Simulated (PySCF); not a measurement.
Bonds: C1-C2, C2-C3, C2-Si4, Si4-C5, C5-N6. C1 carries H7, H8, H9; C2 carries H10; C3 carries H11, H12, H13; Si4 carries H14, H15; C5 carries H16; N6 carries H17.

Calculated, not measured (PySCF 2.14): PBE0-D3(BJ)/def2-SVP structure, shieldings: GIAO PBE0/pcSseg-1. Averaged over atoms made equivalent by symmetry, fast rotation or ring inversion, a single conformation, isolated molecule, non-relativistic.

Chemical shifts δ = σref − σ; 13C and 1H and 29Si vs TMS; 15N against NH3, all at this level.

```tsv
atoms	nucleus	count	Hirshfeld charge	δ (ppm)
H10	1H	1	0.04	0.99
C5	13C	1	-0.04	195.2
H17	1H	1	0.10	12.61
C2	13C	1	-0.10	12.5
C1/C3	13C	2	-0.11	?
N6	15N	1	-0.22	461.3
H16	1H	1	0.04	9.15
H14/H15	1H	2	-0.08	3.96
H7/H8/H9/H11/H12/H13	1H	6	0.04	?
Si4	29Si	1	0.33	?
```

**Question.** Fill in the missing shifts.

**Answer.** 
- C1/C3: 19.9 ppm, carbon bonded to C, 3 H
- H7/H8/H9/H11/H12/H13: 1.06 ppm, hydrogen on a carbon bonded to C
- Si4: -23.4 ppm, silicon bonded to 2 C, 2 H

OH and NH positions are those of a molecule without intermolecular hydrogen bonds; in solution they move with solvent, concentration and temperature, and exchange usually removes their couplings. Shifts are as computed. Against solution values, carbons near 30 ppm lie about +2 ppm off and those near 130 ppm about +5 ppm. Of 1309 compounds with measured shifts, 239 miss one by over three times the rms of a fit or turn the order of signals round; such compounds aren't used in these exercises. Experimental scales use liquid or dissolved standards, which lie at an offset from isolated NH3 (liquid NH3: subtract about 20 ppm). Unscaled 15N shifts of sp2 nitrogen come out 20 to 40 ppm too high even then.

Time and hardware: the PBE0/pcSseg-1 NMR shielding run behind this (17 atoms in its input) took 51 s of wall time on one thread of Intel Xeon at 2.7 GHz, with a peak memory of 0.78 GiB. The host was shared, so the time is rough.
